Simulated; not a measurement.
Z-matrix (Å, degrees):
```
C
C 1 1.540
Si 1 2.279 2 55.3
O 1 1.451 2 101.5 3 -1.7
H 1 1.092 2 114.2 3 -119.3
H 1 1.092 2 110.9 3 115.8
F 2 1.382 1 113.1 3 -116.5
H 2 1.091 1 114.0 3 118.9
F 3 1.589 1 124.8 2 -92.9
H 3 1.477 1 128.2 2 96.5
```

Charge 0, multiplicity 1.

Q: List the r2SCAN/def2-TZVPP orbital energies in eV. (Estimate.)

A: Computed: Occupied: -1792.59, -666.54, -666.32, -516.14, -275.27, -275.09, -142.88, -97.78, -97.76, -97.70, -31.80, -31.68, -27.28, -19.58, -16.66, -14.15, -13.49, -13.10, -12.30, -11.70, -11.44, -11.20, -11.01, -10.11, -9.71, -8.02, -7.78, -7.16. Lowest empty: -0.68, 0.05, 1.31, 1.39, 2.16, 2.61, 3.03, 3.31.
